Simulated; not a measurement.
Results of a calculation; reference values are marked as such.
Species: Rg VII. Configuration: [Xe] 4f14 5d10 5f14 6s1 6p6 6d6 (not the ground configuration).

Code: a radial shooting solver on a logarithmic mesh with Libxc functionals. Model: scalar-relativistic Kohn-Sham, LDA (Slater exchange, Perdew-Wang correlation), spin-polarised, spherical densities, finite nucleus; open shells are filled with parallel spins first (spin-orbit coupling, left out, can overturn this in heavy ions); Fermi nuclear charge, rms radius 6.05 fm (estimated from 0.836 A^(1/3) + 0.57 fm).

Energy parts (eV):
total: -1244819.42
kinetic: 1633515.87
electron-nucleus: -3297149.55
Hartree: 436405.93
exchange-correlation: -17591.67

Orbitals (lengths in bohr, moments of r in powers of bohr; <r^-3> diverges for s and p1/2; r(max) is where P^2 peaks):
[
 {"orbital": "1s up", "occ.": "1", "eigenvalue (eV)": "-187432.5", "r(max)": "0.005409", "<r^4>": "6.610e-08", "<r^-3>": "-"},
 {"orbital": "1s down", "occ.": "1", "eigenvalue (eV)": "-187432.3", "r(max)": "0.005409", "<r^4>": "6.610e-08", "<r^-3>": "-"},
 {"orbital": "2s up", "occ.": "1", "eigenvalue (eV)": "-38046.41", "r(max)": "0.03495", "<r^4>": "8.096e-06", "<r^-3>": "-"},
 {"orbital": "2s down", "occ.": "1", "eigenvalue (eV)": "-38046.11", "r(max)": "0.03495", "<r^4>": "8.096e-06", "<r^-3>": "-"},
 {"orbital": "2p up", "occ.": "3", "eigenvalue (eV)": "-28813.47", "r(max)": "0.03225", "<r^4>": "9.648e-06", "<r^-3>": "111100"},
 {"orbital": "2p down", "occ.": "3", "eigenvalue (eV)": "-28813.19", "r(max)": "0.03225", "<r^4>": "9.648e-06", "<r^-3>": "111100"},
 {"orbital": "3s up", "occ.": "1", "eigenvalue (eV)": "-10226.30", "r(max)": "0.1010", "<r^4>": "0.0002880", "<r^-3>": "-"},
 {"orbital": "3s down", "occ.": "1", "eigenvalue (eV)": "-10226.11", "r(max)": "0.1010", "<r^4>": "0.0002880", "<r^-3>": "-"},
 {"orbital": "3p up", "occ.": "3", "eigenvalue (eV)": "-7759.819", "r(max)": "0.1093", "<r^4>": "0.0004216", "<r^-3>": "29110"},
 {"orbital": "3p down", "occ.": "3", "eigenvalue (eV)": "-7759.626", "r(max)": "0.1093", "<r^4>": "0.0004216", "<r^-3>": "29110"},
 {"orbital": "3d up", "occ.": "5", "eigenvalue (eV)": "-6229.292", "r(max)": "0.09049", "<r^4>": "0.0003394", "<r^-3>": "2591"},
 {"orbital": "3d down", "occ.": "5", "eigenvalue (eV)": "-6229.053", "r(max)": "0.09049", "<r^4>": "0.0003394", "<r^-3>": "2591"},
 {"orbital": "4s up", "occ.": "1", "eigenvalue (eV)": "-2959.040", "r(max)": "0.2239", "<r^4>": "0.005389", "<r^-3>": "-"},
 {"orbital": "4s down", "occ.": "1", "eigenvalue (eV)": "-2958.741", "r(max)": "0.2239", "<r^4>": "0.005389", "<r^-3>": "-"},
 {"orbital": "4p up", "occ.": "3", "eigenvalue (eV)": "-2160.522", "r(max)": "0.2500", "<r^4>": "0.008677", "<r^-3>": "8413"},
 {"orbital": "4p down", "occ.": "3", "eigenvalue (eV)": "-2160.216", "r(max)": "0.2500", "<r^4>": "0.008676", "<r^-3>": "8413"},
 {"orbital": "4d up", "occ.": "5", "eigenvalue (eV)": "-1578.412", "r(max)": "0.2528", "<r^4>": "0.01056", "<r^-3>": "705.3"},
 {"orbital": "4d down", "occ.": "5", "eigenvalue (eV)": "-1578.072", "r(max)": "0.2528", "<r^4>": "0.01056", "<r^-3>": "705.4"},
 {"orbital": "4f up", "occ.": "7", "eigenvalue (eV)": "-1033.275", "r(max)": "0.2130", "<r^4>": "0.009662", "<r^-3>": "165.5"},
 {"orbital": "4f down", "occ.": "7", "eigenvalue (eV)": "-1032.953", "r(max)": "0.2130", "<r^4>": "0.009658", "<r^-3>": "165.5"},
 {"orbital": "5s up", "occ.": "1", "eigenvalue (eV)": "-818.4187", "r(max)": "0.4465", "<r^4>": "0.07832", "<r^-3>": "-"},
 {"orbital": "5s down", "occ.": "1", "eigenvalue (eV)": "-817.8264", "r(max)": "0.4465", "<r^4>": "0.07827", "<r^-3>": "-"},
 {"orbital": "5p up", "occ.": "3", "eigenvalue (eV)": "-552.5004", "r(max)": "0.5107", "<r^4>": "0.1427", "<r^-3>": "2398"},
 {"orbital": "5p down", "occ.": "3", "eigenvalue (eV)": "-551.8638", "r(max)": "0.5107", "<r^4>": "0.1423", "<r^-3>": "2399"},
 {"orbital": "5d up", "occ.": "5", "eigenvalue (eV)": "-341.3852", "r(max)": "0.5623", "<r^4>": "0.2465", "<r^-3>": "176.6"},
 {"orbital": "5d down", "occ.": "5", "eigenvalue (eV)": "-340.5852", "r(max)": "0.5622", "<r^4>": "0.2447", "<r^-3>": "177.0"},
 {"orbital": "6s up", "occ.": "1", "eigenvalue (eV)": "-209.9280", "r(max)": "0.8878", "<r^4>": "1.346", "<r^-3>": "-"},
 {"orbital": "6s down", "occ.": "0", "eigenvalue (eV)": "-207.6590", "r(max)": "0.8855", "<r^4>": "1.328", "<r^-3>": "-"},
 {"orbital": "5f up", "occ.": "7", "eigenvalue (eV)": "-147.9097", "r(max)": "0.6250", "<r^4>": "0.6092", "<r^-3>": "29.74"},
 {"orbital": "5f down", "occ.": "7", "eigenvalue (eV)": "-146.6517", "r(max)": "0.6240", "<r^4>": "0.5938", "<r^-3>": "30.02"},
 {"orbital": "6p up", "occ.": "3", "eigenvalue (eV)": "-137.6210", "r(max)": "1.071", "<r^4>": "3.125", "<r^-3>": "499.6"},
 {"orbital": "6p down", "occ.": "3", "eigenvalue (eV)": "-134.6541", "r(max)": "1.067", "<r^4>": "3.104", "<r^-3>": "505.7"},
 {"orbital": "6d up", "occ.": "5", "eigenvalue (eV)": "-80.9916", "r(max)": "1.338", "<r^4>": "8.994", "<r^-3>": "26.94"},
 {"orbital": "6d down", "occ.": "1", "eigenvalue (eV)": "-77.8555", "r(max)": "1.337", "<r^4>": "9.311", "<r^-3>": "26.75"}
]

The highest occupied level is 6d down at -77.855 eV. The configuration is held as typed, so some empty levels lie below it. The density falls to 0.001 e/bohr^3 at r = 3.07 bohr. The electron density at the nucleus is 3.677e+07 e/bohr^3 (large components only). The spin density at the nucleus is 13438 e/bohr^3 (1s 38, 2s -3, 3s 8, 4s 4, 5s -4, 6s 13395). Summed over all electrons, <r^2> = 42.55 bohr^2, which gives a Langevin (diamagnetic) susceptibility term of -33.7 x 10^-6 cm^3/mol.

The calculation behind this needed 0.53 s (wall time) on one thread (processor not recorded).
